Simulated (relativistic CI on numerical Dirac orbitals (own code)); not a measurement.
# Sg52+: computed level list

Calculated at this level of theory: Dirac-Coulomb-Breit CI, orbitals from a KLI potential per configuration, model QED (radiative potential, 1s self-energy scaled to tabulated hydrogen-like ionisation energies), unscaled Slater integrals (own radial code, finite nucleus).

CI space (outside the closed core [Ar] 3d10 4d10): 4s2 4p6 4f8, 4s2 4p6 4f7 5s, 4s2 4p5 4f9, 4s 4p6 4f9, 4p6 4f9 5s. Levels of other configurations are missing.

The lowest level is 4s2 4p6 4f8 5G_6, with 30 % of that term; Hund's rules for 4s2 4p6 4f8 give 7F with J = 6, of which the calculation keeps J, while another term leads.

```csv
No.,Configuration,Term,J,E (cm⁻¹),%,Lifetime (s),jj configuration (%)
1,4s2 4p6 4f8,5G,6,0,30,,4f7/2^2 (93)
2,4s2 4p6 4f8,3F,4,15288,27,2.36e+04,4f7/2^2 (95)
3,4s2 4p6 4f8,3P,2,67852,24,1.87e+01,4f7/2^2 (90)
4,4s2 4p6 4f8,3P,0,145407,46,1.24e+00,4f7/2^2 (74)
5,4s2 4p6 4f8,7F,5,194014,34,4.13e-06,4f5/2^5 4f7/2^3 (92)
6,4s2 4p6 4f8,7F,6,199484,33,3.43e-06,4f5/2^5 4f7/2^3 (89)
7,4s2 4p6 4f8,7F,3,211033,24,3.21e-06,4f5/2^5 4f7/2^3 (93)
8,4s2 4p6 4f8,5D,4,234177,29,3.83e-06,4f5/2^5 4f7/2^3 (92)
9,4s2 4p6 4f8,3M,10,238896,41,,4f5/2^5 4f7/2^3 (98)
10,4s2 4p6 4f8,5D,1,243125,38,3.76e-06,4f5/2^5 4f7/2^3 (89)
11,4s2 4p6 4f8,3I,7,246490,28,9.13e-06,4f5/2^5 4f7/2^3 (98)
12,4s2 4p6 4f8,3K,8,264742,35,1.50e-02,4f5/2^5 4f7/2^3 (97)
13,4s2 4p6 4f8,3G,5,269803,24,7.69e-06,4f5/2^5 4f7/2^3 (96)
14,4s2 4p6 4f8,3L,9,274417,31,2.83e-03,4f5/2^5 4f7/2^3 (97)
15,4s2 4p6 4f8,3H,6,283914,31,2.01e-04,4f5/2^5 4f7/2^3 (97)
16,4s2 4p6 4f8,3F,3,285428,20,9.18e-06,4f5/2^5 4f7/2^3 (95)
17,4s2 4p6 4f8,3H,5,285610,25,4.46e-06,4f5/2^5 4f7/2^3 (98)
18,4s2 4p6 4f8,3I,7,299281,31,7.51e-05,4f5/2^5 4f7/2^3 (97)
19,4s2 4p6 4f8,3F,2,299635,39,9.13e-06,4f5/2^5 4f7/2^3 (91)
20,4s2 4p6 4f8,3P,2,322949,26,2.85e-05,4f5/2^5 4f7/2^3 (87)
21,4s2 4p6 4f8,5D,3,329763,27,1.01e-05,4f5/2^5 4f7/2^3 (93)
22,4s2 4p6 4f8,3F,4,331250,23,5.83e-05,4f5/2^5 4f7/2^3 (87)
23,4s2 4p6 4f8,3H,6,335018,25,7.55e-05,4f5/2^5 4f7/2^3 (91)
24,4s2 4p6 4f8,3H,4,338396,29,8.28e-05,4f5/2^5 4f7/2^3 (92)
25,4s2 4p6 4f8,3K,8,340597,35,4.49e-04,4f5/2^5 4f7/2^3 (93)
26,4s2 4p6 4f8,3F,2,346030,29,6.08e-06,4f5/2^5 4f7/2^3 (85)
27,4s2 4p6 4f8,3H,5,359961,23,4.56e-05,4f5/2^5 4f7/2^3 (89)
28,4s2 4p6 4f8,3P,0,363915,46,3.13e-05,4f5/2^5 4f7/2^3 (62)
29,4s2 4p6 4f8,3D,1,376091,29,6.02e-06,4f5/2^5 4f7/2^3 (89)
30,4s2 4p6 4f8,3I,7,376891,33,1.11e-04,4f5/2^5 4f7/2^3 (95)
31,4s2 4p6 4f8,3F,3,397050,34,1.42e-05,4f5/2^5 4f7/2^3 (92)
32,4s2 4p6 4f8,7F,4,410484,43,1.83e-06,4f5/2^4 4f7/2^4 (88)
33,4s2 4p6 4f8,3I,6,415502,25,2.02e-05,4f5/2^5 4f7/2^3 (73)
34,4s2 4p6 4f8,3D,1,417426,58,1.18e-05,4f5/2^5 4f7/2^3 (90)
35,4s2 4p6 4f8,7F,2,430413,42,1.58e-06,4f5/2^4 4f7/2^4 (85)
36,4s2 4p6 4f8,7F,6,430591,27,1.77e-06,4f5/2^4 4f7/2^4 (85)
37,4s2 4p6 4f8,3G,4,433331,28,2.04e-05,4f5/2^5 4f7/2^3 (82)
38,4s2 4p6 4f8,7F,5,437433,38,2.08e-06,4f5/2^4 4f7/2^4 (83)
39,4s2 4p6 4f8,7F,0,446151,44,1.61e-06,4f5/2^4 4f7/2^4 (87)
40,4s2 4p6 4f8,3F,2,453285,31,3.46e-05,4f5/2^5 4f7/2^3 (78)
41,4s2 4p6 4f8,3G,4,455566,31,1.77e-05,4f5/2^5 4f7/2^3 (78)
42,4s2 4p6 4f8,5H,7,457277,42,3.26e-06,4f5/2^4 4f7/2^4 (98)
43,4s2 4p6 4f8,5L,10,460552,43,4.12e-06,4f5/2^4 4f7/2^4 (97)
44,4s2 4p6 4f8,3G,3,462130,29,1.70e-05,4f5/2^5 4f7/2^3 (76)
45,4s2 4p6 4f8,5L,9,465274,53,4.40e-06,4f5/2^4 4f7/2^4 (95)
```

Energies count from the lowest computed level; lifetimes are radiative, by E1, M1, E2, M2 decay to levels of this space only; some are left blank where a channel outside the calculation adds to the decay or the decay crosses a small, uncertain gap. Filled j subshells are mostly left out of the jj labels.

The mean weight of the leading LS term, summed over parents, in these 45 levels is 33 %, and that of the leading jj configuration (from the same eigenvectors) 89 %, so jj coupling describes them better and the LS labels are nominal.

At this charge energies of transitions that change n are usually good to better than 1 %, and those within a shell (Δn = 0) to a few per cent.

LS names give the leading component of a level, which can be under half, so a name can repeat, a term be missing and a line seem to break the LS rules.

The run behind this took 2.5 s of wall time on one thread (processor not recorded).
